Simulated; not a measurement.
The same bond dissociation along the group B, Al, Ga.

Isolated molecules relaxed with PBE0-D4/def2-TZVP; ΔE leaves out vibrations. CBS: MP2 limit from def2 TZ/QZ plus the TZ coupled-cluster correction, frozen cores. Small cases extrapolate CCSD(T) itself. Open shells (•) are unrestricted, without spin–orbit coupling. Spin–orbit coupling would lower the free atoms: a little for Cl. For Ga outer-core shells are correlated without core-valence functions, so the limit isn't a true one: a few kJ/mol of doubt a bond, and 10 to 20 or more in all where bonds break to atoms. Scalar relativity is left out up to krypton. Each species was taken in one conformer, which may not be the lowest.

Question: Order these by ΔE at CCSD(T)/CBS, lowest first. (Estimate.)
A. `C[O][Al]([OH])[Cl]` → `C[O][Al][OH]`• + Cl•
B. `C[O][Ga]([OH])[Cl]` → `C[O][Ga][OH]`• + Cl•
C. `COB(O)Cl` → `CO[B]O`• + Cl•

Answer: B (+4.66 eV), A (+5.30 eV), C (+5.46 eV).

Largest T1 diagnostic: 0.017, for `C[O][Ga][OH]`•.

Extrapolated directly: `COB(O)Cl` → `CO[B]O`• + Cl•.

Wall times of runs on species here: PBE0-D4/def2-TZVP vibrational analysis (2 runs), 34 to 86 s each. They ran on 4 threads of Intel Xeon at 2.6 GHz (where recorded). Some shared hosts; development build.
